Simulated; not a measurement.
Reaction (formal exchange of groups at a P–O bond): `OP1O[SiH2]1` + `NC(N)O` → `O1[SiH2]P1` + `NC(N)(O)O`

Isolated molecules relaxed with PBE0-D4/def2-TZVP; ΔE leaves out vibrations. CBS: MP2 limit from def2 TZ/QZ plus the TZ coupled-cluster correction, frozen cores. Functionals use def2-TZVPP. Each species was taken in one conformer, which may not be the lowest.

CCSD(T)/CBS gives -6.5 kJ/mol.

Question: Another level gave -14.0 kJ/mol. Which?
A. B97M-V/def2-TZVPP
B. HF/def2-TZVPP
C. CCSD/def2-TZVPP
D. ωB97M-V/def2-TZVPP

Answer: B. HF/def2-TZVPP -14.0, ωB97M-V 3.9, B97M-V -0.8, CCSD/def2-TZVPP -8.6 kJ/mol.

Question: What do rigid-rotor, harmonic-oscillator terms from PBE0-D4/def2-TZVP frequencies (298.15 K, 1 bar) make of the CCSD(T)/CBS value? (An estimate is asked.)

Answer: the program gave: ΔZPE = -0.4 kJ/mol, ΔH = -8.3 kJ/mol, ΔS = -19 J/(mol·K), ΔG = -2.7 kJ/mol.

Largest T1 diagnostic among the species: 0.018.

From PBE to PBE0 (25 % exact exchange), in def2-TZVPP and without D4, ΔE moves by −9.8 kJ/mol. Leaving LDA and LC-ωPBE aside and taking each functional with its dispersion term where it has one, the values, not all of them listed here, spread over 31.1 kJ/mol, from ωB97X-V to BLYP-D4.

CCSD(T)/CBS has its own doubt, a few kJ/mol and more with outer-core shells, so smaller differences from it don't rank the levels.

Wall times of runs on species here (6 to 11 atoms): BLYP-D4/def2-TZVPP single point (4 runs), 1.4 to 2.1 s each; wB97X-V/def2-TZVPP single point (4 runs), 4.7 to 8.5 s each; wB97M-V/def2-TZVPP single point (4 runs), 6.5 to 11 s each; PBE0-D4/def2-TZVP vibrational analysis (4 runs), 44 to 99 s each. They ran on 2 to 4 threads of various AMD EPYC and Arm Neoverse processors. The hosts were shared, and the program was a development build.
